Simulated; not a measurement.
Input:

Input:
```yaml
crystal:
  periodic: [false, false, false]
  atoms:
    - {symbol: Mn, position_ang: [-0.00000000, -0.00000000, -0.06738732]}
    - {symbol: H, position_ang: [0.00000000, 0.00000000, 1.68468303]}
basis:
  gaussian:
    orbitals: def2-TZVPD
hamiltonian:
  xc: {name: CAM-B3LYP}
magnetization: {spin_polarized: true, initial_magnetization: 6}
output: {forces: true}
```

Problem. Which total energy does the run end on?

Solution. -1151.59954 Eh (CAM-B3LYP/def2-TZVPD). The basis has 57 functions.

The spin state was set by rule; other spins were not relaxed.
